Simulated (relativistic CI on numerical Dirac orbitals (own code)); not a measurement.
# Pa LXI: q coefficients and field-shift factors

Computed by Dirac-Coulomb-Breit CI, separate exchange-only KLI orbitals for each configuration, derivatives by finite differences, unscaled Slater integrals, QED left out (own radial code, finite nucleus).

Configurations in the expansion (outside the closed core [Ar] 3d10): 4s2.4p, 4s.4p2, 4s2.4d, 4p3, 4s2.4f, 4s.4p.4d, 4s.4p.4f, 4p.4d2. Levels of other configurations are missing.

With x = (α/α₀)² − 1 an excitation energy changes as ω = ω₀ + qx; K = 2q/ω₀ is the relative enhancement. Terms are leading LS components, so labels can repeat. The field-shift factor is F = δν/δ⟨r²⟩ for the transition from the lowest level.

Lowest level 4s2.4p 2P°_1/2.

```tsv
Level	ω₀ (cm⁻¹)	q (cm⁻¹)	K	F (GHz/fm²)
4s.4p2 4P_1/2	1199216	328000	0.547	-11700
4s2.4p 2P°_3/2	2399852	3.301e+06	2.75	-1560
4s.4p2 4P_3/2	3434348	3.604e+06	2.1	-13100
4s.4p2 2D_5/2	3536533	3.613e+06	2.04	-13100
4s.4p2 2D_3/2	3677136	3.601e+06	1.96	-12600
4s.4p2 2P_1/2	3701664	3.6e+06	1.95	-13200
4s2.4d 2D_3/2	4239432	3.433e+06	1.62	-2030
4s2.4d 2D_5/2	4710016	3.949e+06	1.68	-1580
4p3 2P°_3/2	4842728	3.933e+06	1.62	-24100
4s.4p.4d 4F°_3/2	5157312	3.72e+06	1.44	-13300
4s.4p.4d 4F°_5/2	5251300	3.741e+06	1.42	-13100
4s.4p.4d 4D°_1/2	5403302	3.75e+06	1.39	-13100
4s.4p.4d 4D°_3/2	5428227	3.769e+06	1.39	-13400
4s.4p.4d 4P°_5/2	5741558	4.239e+06	1.48	-13100
4s.4p.4d 4F°_7/2	5814616	4.262e+06	1.47	-13000
4s.4p.4d 2F°_5/2	5885272	4.266e+06	1.45	-13200
4s.4p2 4P_5/2	5898386	6.883e+06	2.33	-14600
4s.4p.4d 2D°_3/2	5905957	4.273e+06	1.45	-13500
4s.4p2 2S_1/2	6097401	6.901e+06	2.26	-14600
4s.4p2 2P_3/2	6138512	6.889e+06	2.24	-14600
4s2.4f 2F°_5/2	6564844	3.968e+06	1.21	-1480
4s2.4f 2F°_7/2	6720573	4.101e+06	1.22	-1520
4p3 4S°_3/2	7203117	7.205e+06	2	-26100
```

At this charge energies of transitions that change n are usually good to better than 1 %, and those within a shell (Δn = 0) to a few per cent.
